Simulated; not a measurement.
Program: an electronic-structure code.

Input:

```yaml
crystal:
  periodic: [false, false, false]
  atoms:
    - { symbol: Si, position_ang: [-0.126088, 0.048174, 0.034268] }
    - { symbol: "N", position_ang: [-0.745899, -0.408159, 1.646884] }
    - { symbol: H, position_ang: [-1.507479, 0.214667, 2.017697] }
    - { symbol: H, position_ang: [-0.02199, -0.460317, 2.40694] }
    - { symbol: O, position_ang: [1.521637, 0.463344, -0.05508] }
    - { symbol: H, position_ang: [1.977978, -0.398309, -0.371394] }
    - { symbol: "N", position_ang: [-0.866144, 1.499911, -0.51619] }
    - { symbol: C, position_ang: [-2.303657, 1.669101, -0.728696] }
    - { symbol: H, position_ang: [-2.853434, 0.82788, -0.26658] }
    - { symbol: H, position_ang: [-2.676471, 2.61379, -0.276298] }
    - { symbol: H, position_ang: [-2.573268, 1.697251, -1.808894] }
    - { symbol: C, position_ang: [0.00511, 2.507239, -1.130325] }
    - { symbol: H, position_ang: [-0.189278, 2.633668, -2.217898] }
    - { symbol: H, position_ang: [-0.099946, 3.503055, -0.649814] }
    - { symbol: H, position_ang: [1.039676, 2.12326, -0.976147] }
    - { symbol: O, position_ang: [-0.497036, -1.431115, -0.656383] }
    - { symbol: Si, position_ang: [-1.272619, -2.405309, 0.566737] }
    - { symbol: H, position_ang: [-0.468142, -2.972568, 1.640442] }
    - { symbol: H, position_ang: [-2.619271, -2.068709, 1.006122] }
    - { symbol: H, position_ang: [-1.499682, -3.560455, -0.298092] }
basis:
  gaussian: { orbitals: STO-3G }
hamiltonian:
  xc: lda
md:
  timestep: 10.0
  n_steps: 25
  ensemble: nve
  temperature: 3000.0
  initial_velocities: maxwell_boltzmann
  seed: 401593
```

Launched with:

```bash
$ dft run input.yaml --threads 1 --pin off --max-ram 2048MiB --backend cpu --events-out ev --progress --plain --runs-dir out
```

**Question.** What happens when this is run, and what is wrong with the input?

**Answer.** The time step is many times too long. The program accepted the input, but its numbers aren't properties of this system. The calculation hadn't finished when its time ran out.

```
md step     0: t =     0.00 fs  T =  3000.0 K  F+E_penalty+E_count = -24655.23600645 eV  E_kin = 6.980040 eV  conserved = -24648.25596651 eV  (24 SCF iters)
md step     1: t =    10.00 fs  T = 20414146.0 K  F+E_penalty+E_count = -24497.99065452 eV  E_kin = 47497.184825 eV  conserved = 22999.19417025 eV  (52 SCF iters)
Error: SIGTERM received: run cancelled behind 305 evaluations of the mean field
```

The LDA/STO-3G dynamics run behind this (20 atoms in its input) was stopped at its time limit after 90 s of wall time on one thread of Arm Neoverse V2, with a peak memory of 0.12 GiB. The host was shared, and the program was a development build.
